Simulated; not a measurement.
A short molecular-dynamics run on cis-Ni(SCN)2(PH3)2 (C2H6N2NiP2S2).

```yaml
crystal:
  periodic: [false, false, false]
  atoms:
    - {symbol: Ni, position_ang: [0.279431, 0.296172, 0.010595]}
    - {symbol: S, position_ang: [2.539307, 0.317612, -0.199957]}
    - {symbol: C, position_ang: [2.174050, 0.263802, -1.847154]}
    - {symbol: N, position_ang: [1.909204, 0.195497, -2.999758]}
    - {symbol: S, position_ang: [0.165529, 2.543702, 0.306580]}
    - {symbol: C, position_ang: [0.074650, 2.110117, 1.935482]}
    - {symbol: N, position_ang: [-0.018982, 1.795743, 3.073797]}
    - {symbol: P, position_ang: [-1.861718, 0.413422, -0.095666]}
    - {symbol: H, position_ang: [-2.674425, -0.769343, -0.197317]}
    - {symbol: H, position_ang: [-2.415044, 1.144130, -1.191390]}
    - {symbol: H, position_ang: [-2.519822, 1.054151, 0.997730]}
    - {symbol: P, position_ang: [0.512607, -1.837961, 0.042364]}
    - {symbol: H, position_ang: [1.231446, -2.417176, -1.047030]}
    - {symbol: H, position_ang: [-0.625914, -2.717100, 0.065409]}
    - {symbol: H, position_ang: [1.229670, -2.392788, 1.146295]}
basis:
  gaussian: {orbitals: "6-31G*"}
hamiltonian: {xc: {name: PBE}}
md: {timestep: 1 fs, n_steps: 20, ensemble: nvt_langevin, temperature: 1500, initial_velocities: maxwell_boltzmann, friction: 0.01, seed: 21}
scf: {omitted_lower_state_checks: [starts]}
```

```sh
$ dft run in.yaml --threads 4 --pin off --events-out ev --progress --plain --max-ram 8704MiB
```

```tsv
step	time (fs)	potential energy (eV)	kinetic (eV)	T (K)
0	0.0	-86405.4634	2.7145	1400
1	1.0	-86405.3394	2.6422	1363
2	2.0	-86405.0140	2.2871	1180
3	3.0	-86404.7150	2.0332	1049
4	4.0	-86404.6660	1.9748	1019
5	5.0	-86404.8090	2.1487	1108
6	6.0	-86404.9313	2.3513	1213
7	7.0	-86404.9148	2.1723	1120
8	8.0	-86404.7641	2.0424	1053
9	9.0	-86404.5515	1.9938	1028
10	10.0	-86404.3644	1.8532	956
11	11.0	-86404.3014	1.6582	855
12	12.0	-86404.4468	1.6833	868
13	13.0	-86404.6885	1.9253	993
14	14.0	-86404.8067	2.3586	1216
15	15.0	-86404.6311	2.1002	1083
16	16.0	-86404.2593	1.8433	951
17	17.0	-86403.9864	1.6132	832
18	18.0	-86403.9738	1.8182	938
19	19.0	-86404.0890	1.9685	1015
20	20.0	-86404.1602	1.9565	1009
```

Velocities are drawn at the set temperature; a run this short doesn't reach equilibrium. Under Langevin dynamics the printed temperature counts 3N degrees of freedom, so it starts below the set value.

The 6-31G sets use Cartesian d functions.

Frames (Å, forces in eV/Å):

```xyz
15
time=0.0 fs
Ni    0.279    0.296    0.011   -0.195   -0.207   -0.007
S     2.539    0.318   -0.200   -0.012   -0.033    0.070
C     2.174    0.264   -1.847   -0.017    0.016    0.175
N     1.909    0.195   -3.000   -0.073   -0.011   -0.167
S     0.166    2.544    0.307   -0.029   -0.011   -0.072
C     0.075    2.110    1.935    0.023   -0.010   -0.173
N    -0.019    1.796    3.074   -0.013   -0.080    0.162
P    -1.862    0.413   -0.096    0.138    0.004   -0.013
H    -2.674   -0.769   -0.197    0.096    0.114    0.020
H    -2.415    1.144   -1.191    0.058   -0.071    0.115
H    -2.520    1.054    0.998    0.057   -0.060   -0.113
P     0.513   -1.838    0.042   -0.005    0.139    0.018
H     1.231   -2.417   -1.047   -0.067    0.049    0.111
H    -0.626   -2.717    0.065    0.109    0.102   -0.012
H     1.230   -2.393    1.146   -0.070    0.058   -0.115
15
time=1.0 fs
Ni    0.279    0.297    0.013   -0.135   -0.251    0.080
S     2.542    0.309   -0.202   -0.087   -0.018    0.008
C     2.164    0.267   -1.848   -0.151   -0.064   -0.629
N     1.911    0.198   -3.013    0.088    0.056    0.701
S     0.172    2.560    0.305   -0.047   -0.198    0.068
C     0.067    2.104    1.934    0.156    0.312   -1.144
N    -0.018    1.793    3.065   -0.102   -0.329    0.990
P    -1.860    0.422   -0.094    0.568    0.527    1.714
H    -2.664   -0.710   -0.201   -0.415   -0.764   -0.068
H    -2.392    1.133   -1.140   -0.421    0.640   -0.919
H    -2.575    1.071    1.029    0.610   -0.435   -0.781
P     0.508   -1.855    0.049   -0.434    0.498    0.819
H     1.228   -2.426   -0.984    0.407   -0.308   -0.792
H    -0.641   -2.734    0.045    0.247    0.164    0.059
H     1.260   -2.431    1.129   -0.283    0.170   -0.107
15
time=2.0 fs
Ni    0.278    0.299    0.015   -0.064   -0.291    0.152
S     2.545    0.300   -0.205   -0.150    0.004   -0.025
C     2.154    0.270   -1.849   -0.258   -0.148   -1.367
N     1.912    0.200   -3.024    0.214    0.123    1.477
S     0.179    2.577    0.303   -0.072   -0.383    0.206
C     0.059    2.098    1.932    0.265    0.567   -1.865
N    -0.017    1.790    3.059   -0.162   -0.510    1.576
P    -1.858    0.430   -0.091    1.177    0.877    3.200
H    -2.656   -0.660   -0.202   -0.963   -1.624   -0.182
H    -2.371    1.135   -1.092   -0.910    1.364   -1.936
H    -2.624    1.081    1.058    1.019   -0.657   -1.196
P     0.502   -1.872    0.055   -0.902    0.928    1.659
H     1.227   -2.437   -0.923    0.957   -0.712   -1.734
H    -0.657   -2.744    0.021    0.359    0.186    0.132
H     1.288   -2.465    1.115   -0.508    0.276   -0.095
15
time=4.0 fs
Ni    0.277    0.303    0.018    0.094   -0.403    0.247
S     2.547    0.279   -0.212   -0.275    0.074   -0.191
C     2.131    0.280   -1.857   -0.308   -0.314   -2.166
N     1.909    0.201   -3.046    0.328    0.245    2.456
S     0.190    2.608    0.300   -0.133   -0.699    0.445
C     0.042    2.093    1.927    0.406    0.775   -2.267
N    -0.014    1.781    3.053   -0.202   -0.590    1.751
P    -1.850    0.448   -0.082    0.978    0.956    3.704
H    -2.669   -0.614   -0.205   -1.080   -1.852   -0.299
H    -2.352    1.183   -1.051   -1.042    1.605   -2.240
H    -2.684    1.087    1.076    1.389   -0.746   -1.378
P     0.489   -1.903    0.066   -0.870    1.241    2.016
H     1.250   -2.480   -0.854    1.209   -0.840   -2.303
H    -0.678   -2.757   -0.025    0.381    0.100    0.249
H     1.328   -2.526    1.090   -0.875    0.447   -0.026
15
time=5.0 fs
Ni    0.276    0.306    0.019    0.174   -0.470    0.260
S     2.547    0.268   -0.217   -0.347    0.119   -0.309
C     2.119    0.284   -1.864   -0.219   -0.367   -2.031
N     1.907    0.202   -3.055    0.286    0.274    2.453
S     0.196    2.624    0.298   -0.170   -0.839    0.566
C     0.033    2.092    1.925    0.462    0.763   -2.089
N    -0.012    1.775    3.052   -0.205   -0.523    1.462
P    -1.845    0.456   -0.076    0.038    1.044    2.592
H    -2.691   -0.615   -0.209   -0.643   -1.301   -0.285
H    -2.359    1.231   -1.063   -0.564    0.883   -1.308
H    -2.687    1.075    1.069    1.367   -0.647   -1.238
P     0.480   -1.918    0.072   -0.223    0.935    1.256
H     1.282   -2.511   -0.849    0.621   -0.387   -1.692
H    -0.688   -2.764   -0.042    0.374    0.048    0.277
H     1.334   -2.552    1.077   -0.949    0.466    0.085
15
time=6.0 fs
Ni    0.274    0.309    0.020    0.245   -0.527    0.257
S     2.546    0.256   -0.223   -0.427    0.171   -0.450
C     2.106    0.289   -1.874   -0.072   -0.410   -1.612
N     1.907    0.202   -3.064    0.196    0.289    2.194
S     0.201    2.639    0.296   -0.211   -0.974    0.675
C     0.025    2.090    1.922    0.519    0.703   -1.745
N    -0.007    1.770    3.052   -0.210   -0.409    1.017
P    -1.842    0.464   -0.070   -0.893    1.008    1.168
H    -2.722   -0.626   -0.217   -0.084   -0.604   -0.240
H    -2.375    1.291   -1.083   -0.036    0.033   -0.280
H    -2.671    1.054    1.050    1.169   -0.437   -0.897
P     0.471   -1.931    0.078    0.545    0.621    0.403
H     1.319   -2.541   -0.855   -0.087    0.112   -0.973
H    -0.695   -2.769   -0.053    0.322   -0.033    0.281
H     1.335   -2.574    1.066   -0.976    0.459    0.201
15
time=8.0 fs
Ni    0.272    0.313    0.020    0.337   -0.582    0.246
S     2.543    0.232   -0.238   -0.583    0.286   -0.731
C     2.078    0.296   -1.899    0.295   -0.460   -0.323
N     1.912    0.203   -3.083   -0.045    0.273    1.228
S     0.209    2.666    0.292   -0.279   -1.198    0.851
C     0.010    2.090    1.914    0.626    0.475   -0.764
N    -0.003    1.763    3.055   -0.231   -0.099   -0.136
P    -1.839    0.482   -0.058   -1.365    0.240   -1.729
H    -2.773   -0.652   -0.243    0.765    0.447   -0.109
H    -2.414    1.403   -1.114    0.625   -1.059    0.916
H    -2.609    0.999    0.985    0.079    0.389    0.684
P     0.452   -1.954    0.095    1.917    0.620   -0.925
H     1.376   -2.578   -0.891   -1.117    0.764    0.120
H    -0.692   -2.765   -0.065   -0.168   -0.435    0.233
H     1.317   -2.606    1.051   -0.854    0.340    0.437
15
time=9.0 fs
Ni    0.271    0.315    0.020    0.346   -0.588    0.241
S     2.541    0.219   -0.248   -0.659    0.341   -0.841
C     2.064    0.299   -1.913    0.492   -0.461    0.539
N     1.915    0.203   -3.091   -0.183    0.238    0.497
S     0.213    2.679    0.289   -0.297   -1.276    0.888
C     0.003    2.093    1.909    0.669    0.342   -0.267
N    -0.004    1.762    3.055   -0.245    0.053   -0.670
P    -1.838    0.491   -0.053   -1.003   -0.278   -3.073
H    -2.787   -0.657   -0.259    0.970    0.708   -0.033
H    -2.432    1.440   -1.120    0.786   -1.290    1.164
H    -2.579    0.980    0.959   -0.665    0.878    1.715
P     0.442   -1.964    0.103    2.154    0.879   -1.444
H     1.388   -2.579   -0.910   -1.351    0.866    0.434
H    -0.686   -2.773   -0.066   -0.398   -0.580    0.192
H     1.290   -2.612    1.048   -0.615    0.169    0.657
15
time=10.0 fs
Ni    0.270    0.316    0.019    0.340   -0.578    0.239
S     2.539    0.206   -0.257   -0.719    0.392   -0.905
C     2.051    0.300   -1.925    0.647   -0.459    1.337
N     1.917    0.202   -3.097   -0.295    0.201   -0.214
S     0.216    2.692    0.287   -0.308   -1.343    0.907
C    -0.003    2.099    1.904    0.705    0.214    0.186
N    -0.008    1.761    3.053   -0.257    0.193   -1.143
P    -1.838    0.502   -0.048   -0.568   -0.742   -4.144
H    -2.796   -0.655   -0.277    1.086    0.881    0.056
H    -2.442    1.468   -1.117    0.865   -1.393    1.264
H    -2.551    0.977    0.944   -1.311    1.270    2.604
P     0.433   -1.975    0.111    1.984    1.177   -1.952
H     1.386   -2.572   -0.925   -1.416    0.864    0.630
H    -0.683   -2.792   -0.071   -0.482   -0.592    0.179
H     1.253   -2.610    1.051   -0.271   -0.083    0.955
15
time=12.0 fs
Ni    0.270    0.317    0.018    0.303   -0.524    0.254
S     2.532    0.183   -0.276   -0.787    0.466   -0.992
C     2.031    0.300   -1.948    0.850   -0.442    2.660
N     1.918    0.202   -3.111   -0.444    0.128   -1.418
S     0.224    2.716    0.282   -0.310   -1.436    0.922
C    -0.011    2.116    1.894    0.750    0.024    0.720
N    -0.018    1.761    3.045   -0.266    0.391   -1.695
P    -1.835    0.521   -0.044   -0.736   -0.681   -3.677
H    -2.795   -0.626   -0.311    1.045    0.910    0.202
H    -2.434    1.490   -1.073    0.799   -1.227    1.000
H    -2.528    1.024    0.967   -1.082    1.001    2.262
P     0.419   -1.991    0.126    1.183    1.452   -2.432
H     1.354   -2.539   -0.927   -1.212    0.661    0.711
H    -0.689   -2.838   -0.087   -0.268   -0.319    0.228
H     1.178   -2.603    1.093    0.175   -0.405    1.254
15
time=13.0 fs
Ni    0.270    0.316    0.017    0.269   -0.486    0.276
S     2.529    0.171   -0.285   -0.808    0.491   -1.014
C     2.021    0.300   -1.957    0.909   -0.443    3.088
N     1.917    0.202   -3.118   -0.485    0.106   -1.815
S     0.229    2.727    0.280   -0.309   -1.470    0.934
C    -0.013    2.125    1.892    0.767    0.040    0.573
N    -0.023    1.759    3.038   -0.266    0.381   -1.563
P    -1.835    0.529   -0.044   -1.112   -0.294   -2.050
H    -2.785   -0.598   -0.327    0.876    0.745    0.249
H    -2.416    1.477   -1.025    0.563   -0.793    0.496
H    -2.532    1.071    1.011   -0.320    0.338    1.089
P     0.413   -1.997    0.131    0.725    1.411   -2.004
H     1.321   -2.513   -0.910   -0.849    0.410    0.436
H    -0.699   -2.859   -0.094   -0.058   -0.111    0.276
H     1.152   -2.605    1.128    0.095   -0.325    1.030
15
time=14.0 fs
Ni    0.271    0.315    0.016    0.243   -0.447    0.302
S     2.526    0.160   -0.295   -0.829    0.506   -0.998
C     2.010    0.299   -1.964    0.936   -0.463    3.214
N     1.915    0.203   -3.124   -0.501    0.108   -1.952
S     0.233    2.737    0.279   -0.311   -1.506    0.954
C    -0.016    2.134    1.891    0.800    0.162    0.124
N    -0.028    1.757    3.028   -0.274    0.272   -1.133
P    -1.834    0.538   -0.044   -1.055   -0.092    0.002
H    -2.765   -0.561   -0.343    0.561    0.411    0.254
H    -2.385    1.456   -0.968    0.094    0.027   -0.351
H    -2.539    1.123    1.075    0.390   -0.360   -0.132
P     0.407   -2.003    0.135    0.156    1.336   -1.055
H     1.276   -2.488   -0.886   -0.249    0.044   -0.107
H    -0.714   -2.878   -0.100    0.181    0.112    0.335
H     1.131   -2.610    1.173   -0.142   -0.110    0.544
15
time=16.0 fs
Ni    0.273    0.314    0.014    0.180   -0.383    0.356
S     2.523    0.137   -0.313   -0.855    0.524   -0.864
C     1.987    0.298   -1.968    0.879   -0.590    2.099
N     1.918    0.204   -3.140   -0.448    0.210   -0.961
S     0.240    2.757    0.277   -0.303   -1.528    0.953
C    -0.021    2.158    1.890    0.865    0.443   -0.862
N    -0.034    1.751    3.005   -0.300   -0.010   -0.135
P    -1.834    0.557   -0.045    0.607   -0.506    3.732
H    -2.708   -0.484   -0.363   -0.463   -0.666    0.070
H    -2.319    1.427   -0.877   -1.188    2.315   -2.503
H    -2.545    1.224    1.197    1.026   -1.197   -1.569
P     0.396   -2.012    0.140   -1.312    1.504    1.844
H     1.186   -2.438   -0.836    1.475   -0.949   -1.867
H    -0.735   -2.909   -0.108    0.454    0.422    0.393
H     1.082   -2.631    1.286   -0.617    0.410   -0.685
15
time=17.0 fs
Ni    0.275    0.313    0.014    0.136   -0.348    0.353
S     2.522    0.126   -0.321   -0.844    0.533   -0.779
C     1.975    0.296   -1.968    0.824   -0.683    0.962
N     1.918    0.204   -3.152   -0.406    0.298    0.104
S     0.242    2.767    0.276   -0.293   -1.529    0.962
C    -0.023    2.170    1.889    0.895    0.570   -1.281
N    -0.035    1.747    2.994   -0.313   -0.142    0.289
P    -1.834    0.566   -0.043    1.316    0.124    4.313
H    -2.677   -0.448   -0.370   -1.126   -1.357   -0.130
H    -2.304    1.453   -0.856   -1.278    2.521   -2.616
H    -2.537    1.258    1.242    1.075   -1.377   -1.853
P     0.391   -2.016    0.142   -1.570    1.602    2.666
H     1.163   -2.422   -0.834    1.876   -1.184   -2.234
H    -0.737   -2.914   -0.107    0.396    0.415    0.367
H     1.050   -2.638    1.336   -0.689    0.555   -1.124
15
time=18.0 fs
Ni    0.276    0.310    0.013    0.091   -0.310    0.326
S     2.519    0.117   -0.330   -0.833    0.551   -0.727
C     1.963    0.294   -1.970    0.803   -0.759    0.005
N     1.918    0.203   -3.164   -0.390    0.368    1.029
S     0.245    2.777    0.276   -0.278   -1.515    0.949
C    -0.025    2.184    1.888    0.918    0.581   -1.388
N    -0.036    1.742    2.984   -0.325   -0.173    0.425
P    -1.833    0.576   -0.041    1.445    1.634    3.788
H    -2.656   -0.416   -0.376   -1.687   -1.932   -0.335
H    -2.306    1.509   -0.860   -0.813    1.621   -1.742
H    -2.520    1.275    1.274    1.049   -1.449   -1.999
P     0.384   -2.020    0.144   -1.134    1.589    2.527
H     1.159   -2.414   -0.853    1.628   -1.071   -1.792
H    -0.728   -2.910   -0.105    0.159    0.267    0.301
H     1.008   -2.638    1.374   -0.633    0.598   -1.367
15
time=20.0 fs
Ni    0.279    0.303    0.011    0.005   -0.252    0.219
S     2.513    0.098   -0.346   -0.799    0.591   -0.629
C     1.941    0.284   -1.975    0.806   -0.830   -1.390
N     1.917    0.201   -3.186   -0.406    0.438    2.373
S     0.251    2.800    0.276   -0.247   -1.469    0.821
C    -0.032    2.208    1.878    0.959    0.330   -0.897
N    -0.039    1.733    2.964   -0.352    0.004    0.100
P    -1.832    0.594   -0.035    0.261    3.612    1.661
H    -2.672   -0.396   -0.388   -1.479   -1.515   -0.285
H    -2.338    1.672   -0.902    0.328   -0.892    0.354
H    -2.476    1.266    1.293    0.903   -1.383   -1.996
P     0.368   -2.024    0.151    0.609    1.442    0.645
H     1.195   -2.424   -0.928    0.178   -0.402    0.259
H    -0.705   -2.903   -0.086   -0.511   -0.160    0.071
H     0.900   -2.627    1.412   -0.254    0.487   -1.305
```

Hardware: 4 threads of Intel Xeon Platinum 8259CL on a shared host. Wall time 2.1 min.
